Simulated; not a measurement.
Polarisability of the radon ion Rn8+, [Xe] 4f14 5d10, at imaginary frequency. Method: scalar-relativistic Kohn-Sham, PBE, spin-polarised, spherical densities, finite nucleus; Fermi nuclear charge, rms radius 5.6915 fm; computed with a radial shooting solver on a logarithmic mesh with Libxc functionals. Response by self-consistent Sternheimer equations with the Hartree and adiabatic LDA kernel, the relativistic mass of each level held fixed and spin-orbit coupling left out.

| w (hartree) | alpha1(iw) (bohr^3) | alpha2(iw) (bohr^5) |
|---|---|---|
| 0.00266 | 1.516 | 2.333 |
| 0.0143 | 1.516 | 2.333 |
| 0.0360 | 1.516 | 2.332 |
| 0.0697 | 1.515 | 2.330 |
| 0.118 | 1.514 | 2.325 |
| 0.186 | 1.510 | 2.312 |
| 0.280 | 1.503 | 2.287 |
| 0.413 | 1.488 | 2.238 |
| 0.605 | 1.457 | 2.146 |
| 0.892 | 1.394 | 1.988 |
| 1.35 | 1.269 | 1.745 |
| 2.12 | 1.039 | 1.414 |
| 3.59 | 0.6858 | 0.9888 |
| 6.94 | 0.3125 | 0.4909 |
| 17.5 | 0.08403 | 0.1171 |

Static values: alpha1 = 1.516 bohr^3 (0.2247 angstrom^3; uncoupled 2.325), alpha2 = 2.333 bohr^5, alpha3 = 4.725 bohr^7. C6 = 5.711, C8 = 41.16, triple-dipole C9 = 6.239 atomic units. One-pole (London) frequency 4 C6 / (3 alpha1^2) = 3.313 hartree, against 5.389 for minus the highest occupied eigenvalue.

The run behind this took 2 s of wall time on one thread (processor not recorded).
